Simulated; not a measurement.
`BrBBr` + CH₃NH₂ → `CNBBr` + HBr  (ligand exchange at a B–Br bond)

Isolated molecules relaxed with PBE0-D4/def2-TZVP; ΔE leaves out vibrations. CCSD(T)/CBS is the MP2 limit (def2-TZVPP, def2-QZVPP) plus CCSD(T) − MP2 in def2-TZVPP, frozen cores. Functionals use def2-TZVPP. For Br outer-core shells are correlated without core-valence functions, which leaves a few kJ/mol of doubt a bond. Scalar relativity is left out up to krypton. One conformer a species, not always the lowest.

```csv
level,ΔE (kJ/mol)
B2PLYP,-74.4
CCSD(T)/def2-TZVPP,-73.7
```

What does CCSD(T)/CBS give? (Best estimate.)

The program gave: -70.8 kJ/mol. The listed levels differ from it by -3.6, -2.9 kJ/mol.

What do rigid-rotor, harmonic-oscillator terms from PBE0-D4/def2-TZVP frequencies (298.15 K, 1 bar) make of the CCSD(T)/CBS value? (An estimate is asked.)

Computed: ΔZPE = -6.8 kJ/mol, ΔH = -76.3 kJ/mol, ΔS = -19 J/(mol·K), ΔG = -70.7 kJ/mol.

Largest T1 diagnostic among the species: 0.010.

Leaving LDA and LC-ωPBE aside and taking each functional with its dispersion term where it has one, the values, not all of them listed here, spread over 14.0 kJ/mol, from CAM-B3LYP-D4 to revPBE-D4. LDA lies −15.0 kJ/mol from PBE without D4. At CCSD(T), def2-SVP lies −16.7 kJ/mol from the extrapolated value and def2-TZVPP −2.9 kJ/mol.

CCSD(T)/CBS has its own doubt, a few kJ/mol and more with outer-core shells, so smaller differences from it don't rank the levels.

Wall-clock times of runs on species here (2 to 9 atoms): revPBE-D4/def2-TZVPP single point (4 runs), 0.59 to 1.8 s each; CCSD(T)/def2-SVP single point (4 runs), 0.45 to 4.1 s each; MP2/def2-QZVPP single point (3 runs), 4.9 to 17 s each; PBE0-D4/def2-TZVP vibrational analysis (4 runs), 3.5 to 95 s each. They ran on 2 to 4 threads of various AMD EPYC and Arm Neoverse processors (where recorded). Some hosts were shared, and the program was a development build.
